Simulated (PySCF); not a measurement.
From computed data to an observable: dipole moment from atomic charges

B(H)3(PH3) (BH6P), SMILES B.P (of its parts, which are bonded in the computed structure), neutral, multiplicity 1. Atoms are numbered in the order given.

```xyz
8

B      0.0000     0.0000     1.3790
H     -1.0142     0.5855     1.6651
H      0.0000    -1.1711     1.6651
H      1.0142     0.5855     1.6651
P      0.0000     0.0000    -0.5507
H     -1.0758    -0.6211    -1.2100
H      1.0758    -0.6211    -1.2100
H      0.0000     1.2422    -1.2100
```
Charge 0, spin multiplicity 1.

The structure is a stationary point at B3LYP-D3(BJ)/def2-TZVP. The isomer is the one that the SMILES or the coordinates give; other isomers of the formula were not compared.

Charges (e) from CAM-B3LYP/def2-TZVPD (PySCF):

| atom | ESP fit | IAO |
|---|---|---|
| B1 | -0.077 | -0.623 |
| H2 | -0.101 | 0.009 |
| H3 | -0.102 | 0.009 |
| H4 | -0.101 | 0.009 |
| P5 | 0.307 | 0.650 |
| H6 | 0.026 | -0.018 |
| H7 | 0.026 | -0.018 |
| H8 | 0.022 | -0.018 |

The dipole moment of the full density is 4.09 D.

Task: What dipole moment does each set of point charges give, and which comes closer to that of the density?

Result: 
μ = Σ q r, and 1 e Å = 4.8032 D.
ESP fit: Σ q r = (0.000, -0.004, -0.871) e Å, |μ| = 4.18 D.
IAO: Σ q r = (0.000, 0.000, -1.107) e Å, |μ| = 5.32 D.
ESP fit comes closer in size. Point charges leave out the atoms' own dipoles (lone pairs, polarised bonds); fits to the potential absorb them, partitions of the density don't.
